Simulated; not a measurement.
The cluster B2O5H4, relaxed as a singlet with RKS PBE-D4/def2-SVP, starting from the GFN1-xTB geometry. Force threshold 0.02 eV/Å.

The structure holds 2 bonds between oxygen atoms, so isomers without such links may lie far lower. Another isomer (singlet) lies 5.14 eV lower at PBE0-D4/def2-TZVP; other spin states weren't run for this one.

Start:

Cartesian coordinates in Å:
```
B 0.5511 1.7503 0.0260
B -0.2695 -1.4938 0.1644
O -0.4976 0.8756 0.2625
O -0.1772 -1.3994 -1.2692
O -1.5404 -1.3664 -0.8329
O 1.8078 1.4931 0.4231
O -0.1469 -0.3376 0.9556
H -0.1530 -2.5074 0.7445
H 1.8898 0.6491 0.8820
H -1.7193 -0.3976 -0.8158
H 0.2551 2.7340 -0.5402
```

Estimate the energy that the relaxation releases and the steps that it takes.

0.22 eV, in 7 steps; 6 s on 4 threads of Arm Neoverse V2 on a shared host. No frequencies were taken in this run, so the end may be a saddle point.

Does the start keep its bonding?

By distances, no bond broke or formed. The bond that changes most is O4–O5, from 1.43 to 1.51 Å (atoms count from 1).

Predict the relaxed structure.


| atom | x (Å) | y (Å) | z (Å) |
| --- | --- | --- | --- |
| B1 | 0.537 | 1.712 | 0.005 |
| B2 | -0.255 | -1.500 | 0.144 |
| O3 | -0.522 | 0.835 | 0.223 |
| O4 | -0.154 | -1.389 | -1.282 |
| O5 | -1.590 | -1.287 | -0.829 |
| O6 | 1.790 | 1.488 | 0.445 |
| O7 | -0.066 | -0.371 | 0.979 |
| H8 | -0.114 | -2.538 | 0.755 |
| H9 | 1.812 | 0.637 | 0.933 |
| H10 | -1.659 | -0.289 | -0.752 |
| H11 | 0.222 | 2.704 | -0.620 |
Bond lengths: 5 × B–O 1.35 to 1.67 Å; 2 × O–O 1.49 to 1.51 Å; 2 × B–H 1.21 Å; 2 × H–O 0.98 to 1.00 Å.
